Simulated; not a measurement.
Results of a calculation; reference values are marked as such.
Te21+, configuration [Ar] 3d10 4s2 5s1 (not the ground configuration).

Code: a radial shooting solver on a logarithmic mesh with Libxc functionals. Model: Dirac Kohn-Sham, PBE, spin-unpolarised, spherical densities, finite nucleus; Fermi nuclear charge, rms radius 4.7423 fm.

Energy parts (eV):
part                       energy
total                 -179486.807
kinetic                190105.600
electron-nucleus      -415992.096
Hartree                 50597.975
exchange-correlation    -4198.286

Orbitals (lengths in bohr, moments of r in powers of bohr; <r^-3> diverges for s and p1/2; r(max) is where P^2 peaks; r(90%) holds 90 % of the orbital's charge):
orbital	occ.	eigenvalue (eV)	<r^4>	<r^-3>	r(max)	r(90%)
1s1/2	2	-32245.84	2.871e-06	-	0.01793	0.0500
2s1/2	2	-5472.675	0.0004879	-	0.1014	0.185
2p1/2	2	-5170.346	0.0003120	-	0.07788	0.165
2p3/2	4	-4894.938	0.0003716	4922	0.08257	0.172
3s1/2	2	-1557.673	0.02008	-	0.2908	0.466
3p1/2	2	-1433.608	0.01896	-	0.2769	0.461
3p3/2	4	-1380.644	0.02155	967.6	0.2871	0.476
3d3/2	4	-1163.923	0.01691	155.7	0.2327	0.450
3d5/2	6	-1152.634	0.01759	144.5	0.2356	0.454
4s1/2	2	-674.8439	0.3584	-	0.6515	0.952
4p1/2	0	-627.1765	0.3875	-	0.6575	0.973
4p3/2	0	-612.4192	0.4247	273.0	0.6749	0.995
4d3/2	0	-533.4489	0.4781	41.67	0.6771	1.03
4d5/2	0	-530.4249	0.4899	38.71	0.6820	1.04
5s1/2	1	-377.7828	3.154	-	1.200	1.63

The highest occupied level is 5s1/2 at -377.78 eV. The configuration is held as typed, so some empty levels lie below it. Summed over all electrons, <r^2> = 4.569 bohr^2, which gives a Langevin (diamagnetic) susceptibility term of -3.62 x 10^-6 cm^3/mol.

Run time: the calculation behind this took 0.08 s of wall time on one thread (processor not recorded).
